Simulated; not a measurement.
Results of a calculation; reference values are marked as such.
All-electron atom: C+ in [He] 2s2 2p1 (the NIST ground configuration).

Code: a radial shooting solver on a logarithmic mesh with Libxc functionals. Model: Dirac Kohn-Sham, PBEsol, spin-unpolarised, spherical densities, point nucleus; open shells are shared between the two j in proportion to 2j + 1; speed of light set to 13703.6 atomic units (100 times the physical value, a model run).

Energy parts (eV):
| part | energy |
|---|---|
| total | -1011.728 |
| kinetic | 1008.215 |
| electron-nucleus | -2301.810 |
| Hartree | 406.429 |
| exchange-correlation | -124.562 |

Orbitals (lengths in bohr, moments of r in powers of bohr; r(90%) holds 90 % of the orbital's charge):
orbital      occ.  eigenvalue (eV)  r(90%)
1s1/2           2        -286.9013   0.487
2s1/2           2         -25.6063    2.31
2p1/2    0.333333         -16.9102    2.52
2p3/2    0.666667         -16.9102    2.52

The highest occupied level is 2p3/2 at -16.910 eV. The density falls to 0.001 e/bohr^3 at r = 3.18 bohr.

The run behind this took 0.05 s of wall time on one thread (processor not recorded).
